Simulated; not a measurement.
Reaction (ligand exchange at the In–Cl bond): `C[CH2][In]([Cl])[Cl]` + NH₃ → `C[CH2][In]([NH2])[Cl]` + HCl

Isolated molecules relaxed with PBE0-D4/def2-TZVP; ΔE leaves out vibrations. CCSD(T)/CBS adds triple-zeta CCSD(T) − MP2 to the extrapolated MP2 energy (def2 sets, frozen cores). This one scheme is used for every species. Functionals use def2-TZVPP. B3LYP here is the variant with VWN-RPA as its local correlation; programs differ in this. def2 core potentials past Kr. For In outer-core shells are correlated without core-valence functions, which leaves a few kJ/mol of doubt a bond. Each species was taken in one conformer, which may not be the lowest.

`C[CH2][In]([Cl])[Cl]`:

Z-matrix (Å, degrees):
```
C
C 1 1.519
H 1 1.092 2 112.1
H 1 1.092 2 112.1 3 -120.5
H 1 1.094 2 110.4 3 119.8
In 2 2.145 1 113.6 3 59.9
H 2 1.093 1 112.2 3 -59.9
H 2 1.092 1 112.2 3 179.9
Cl 6 2.325 2 126.3 1 177.5
Cl 6 2.330 2 122.1 1 -2.5
```

NH₃:

Z-matrix (Å, degrees):
```
N
H 1 1.013
H 1 1.013 2 107.1
H 1 1.013 2 107.1 3 -114.5
```

`C[CH2][In]([NH2])[Cl]`:

Cartesian coordinates in Å:
```
C -0.523 -0.053 -1.997
C 0.018 0.769 -0.837
In 0.180 -0.349 0.984
N 0.839 0.014 2.843
Cl -0.330 -2.646 0.817
H -0.572 0.549 -2.910
H -1.528 -0.429 -1.796
H 0.103 -0.922 -2.207
H -0.614 1.636 -0.627
H 1.017 1.157 -1.051
H 0.615 -0.670 3.550
H 0.794 0.944 3.229
```

HCl:

```xyz
2

Cl   -0.069   -0.595   -0.224
H     0.069    0.595    0.224
```

```json
{"level": "PBE-D4", "ΔE (kcal/mol)": "26.0", "difference from CCSD(T)/CBS": "0.7"}
{"level": "B3LYP-D4", "ΔE (kcal/mol)": "26.9", "difference from CCSD(T)/CBS": "1.6"}
{"level": "ωB97X-V", "ΔE (kcal/mol)": "26.3", "difference from CCSD(T)/CBS": "1.0"}
{"level": "ωB97M-V", "ΔE (kcal/mol)": "26.4", "difference from CCSD(T)/CBS": "1.1"}
{"level": "B2PLYP", "ΔE (kcal/mol)": "26.4", "difference from CCSD(T)/CBS": "1.1"}
{"level": "r2SCAN", "ΔE (kcal/mol)": "27.2", "difference from CCSD(T)/CBS": "1.9"}
{"level": "PBE0", "ΔE (kcal/mol)": "27.3", "difference from CCSD(T)/CBS": "2.0"}
{"level": "HF/def2-TZVPP", "ΔE (kcal/mol)": "31.0", "difference from CCSD(T)/CBS": "5.7"}
{"level": "MP2/def2-TZVPP", "ΔE (kcal/mol)": "25.1", "difference from CCSD(T)/CBS": "-0.2"}
{"level": "SCS-MP2/def2-TZVPP", "ΔE (kcal/mol)": "25.3", "difference from CCSD(T)/CBS": "0.0"}
{"level": "CCSD/def2-TZVPP", "ΔE (kcal/mol)": "25.5", "difference from CCSD(T)/CBS": "0.2"}
{"level": "CCSD(T)/def2-TZVPP", "ΔE (kcal/mol)": "25.0", "difference from CCSD(T)/CBS": "-0.3"}
{"level": "HF/def2-QZVPP", "ΔE (kcal/mol)": "30.9", "difference from CCSD(T)/CBS": "5.6"}
{"level": "SCS-MP2/def2-QZVPP", "ΔE (kcal/mol)": "25.4", "difference from CCSD(T)/CBS": "0.1"}
{"level": "HF/CBS(def2)", "ΔE (kcal/mol)": "30.9", "difference from CCSD(T)/CBS": "5.6"}
{"level": "CCSD/CBS(def2)", "ΔE (kcal/mol)": "25.7", "difference from CCSD(T)/CBS": "0.4"}
{"level": "CCSD(T)/CBS", "ΔE (kcal/mol)": "25.3", "difference from CCSD(T)/CBS": "0"}
```

Largest T1 diagnostic among the species: 0.013.

From PBE to PBE0 (25 % exact exchange), in def2-TZVPP and without D4, ΔE moves by +1.1 kcal/mol. In def2-TZVPP, CCSD(T) changes the Hartree–Fock value by −5.9 kcal/mol (the triples alone add −0.5 kcal/mol) and MP2 changes it by −5.9 kcal/mol.

CCSD(T)/CBS has its own doubt, a few kJ/mol and more with outer-core shells, so smaller differences from it don't rank the levels.

Wall-clock times of runs on species here (2 to 12 atoms): B97M-V/def2-TZVPP single point (3 runs), 0.7 to 36 s each on 2 threads; CCSD(T)/def2-QZVPP single point (2 runs), 0.95 to 10 s each on 2 threads; CCSD(T)/def2-TZVPP single point (4 runs), 0.25 to 26 s each on 2 threads, plus one NVIDIA H100 GPU for 2 of the runs; wB97M-V/def2-TZVPP single point (4 runs), 0.8 to 33 s each on 2 threads, plus one NVIDIA H100 GPU for one of the runs; wB97X-V/def2-TZVPP single point (4 runs), 0.6 to 33 s each on 2 threads, plus one NVIDIA H100 GPU for one of the runs; MP2/def2-QZVPP single point (2 runs), 13 to 26 s each on one NVIDIA H100 GPU, with 2 threads. The processor was AMD EPYC 7R13 (where recorded). Some hosts and some GPUs were shared, and the program was a development build.
